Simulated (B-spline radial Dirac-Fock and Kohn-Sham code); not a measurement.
**Atomic SCF run for No**

ΔSCF core binding energies without Breit or QED terms, calculated with a radial finite-basis atomic code. Keys: rel is the Hamiltonian (dirac, or spin-free x2c and nr, where L3 and M5 stand for the whole 2p and 3d shells), method is hf or an exchange,correlation pair (spin-unpolarised, also for the hole states), nuc the nuclear model, radius_factor scales its radius, rmax is the box in bohr, h the logarithmic mesh step, order the B-spline order, points the quadrature points per cell, c_factor scales the speed of light, and damp, ndamp, maxit and tol steer the iteration. The run stops when the commutator error falls below 10·tol·max(1, Z/10), or the numerical noise floor, and the energy has settled to about 1e-8 Ha; the virial ratio is −V/T.

Input (task.json):

```json
{"items": [{"Z": 102, "q": 0, "cfg": [[1, 0, 2], [2, 0, 2], [2, 1, 6], [3, 0, 2], [3, 1, 6], [3, 2, 10], [4, 0, 2], [4, 1, 6], [4, 2, 10], [4, 3, 14], [5, 0, 2], [5, 1, 6], [5, 2, 10], [5, 3, 14], [6, 0, 2], [6, 1, 6], [7, 0, 2]], "A": 259, "rrms": 5.8989, "do": "settings", "holes": ["K", "L3", "M5"],
  "settings": [{"rel": "dirac", "method": "hf", "nuc": "fermi", "radius_factor": 1.0, "rmax": 45.0, "h": 0.3, "order": 8, "points": 10, "c_factor": 0.6052, "maxit": 69, "damp": 0.5, "ndamp": 3, "tol": 1e-08}]}]}
```

Command: `python xray2_run.py task.json out`

Ground-state iterations:

```
iter   energy (Ha)        error
   1   -54471.91805677  6.60e+01
   2   -54482.18666668  2.52e+00
   3   -54603.89344985  1.02e+00
   4   -54612.23032109  4.91e-01
   5   -54543.62554103  9.13e-01
   6   -54595.92297629  9.52e-01
   7   -54606.60135702  5.31e-01
   8   -54610.96146163  2.50e-01
   9   -54612.39581529  1.33e-01
  10   -54612.89097535  6.44e-02
  11   -54613.06071209  6.75e-03
  12   -54613.06280787  2.19e-03
  13   -54613.06307843  1.01e-03
  14   -54613.06311585  2.29e-04
  15   -54613.06311757  1.79e-05
  17   -54613.06311760  2.16e-07
```

The ground state converged in 17 iterations, with total energy -54613.06312 Ha, virial ratio 1.18382 and highest orbital energy -5.16 eV. ΔSCF binding energies: K (1s) 98655.0 eV, L3 (2p3/2) 22369.0 eV, M5 (3d5/2) 4446.1 eV.

Problem. One setting is unsound. Which, and why?

Solution. c_factor makes c so small that Zα exceeds 1, so any numbers that come out have no meaning. With the default settings (Dirac Hartree-Fock): The ground state converged in 14 iterations, with total energy -36740.79901 Ha, virial ratio 1.76629 and highest orbital energy -5.70 eV. ΔSCF binding energies: K (1s) 150269.4 eV, L3 (2p3/2) 21937.0 eV, M5 (3d5/2) 4757.5 eV.
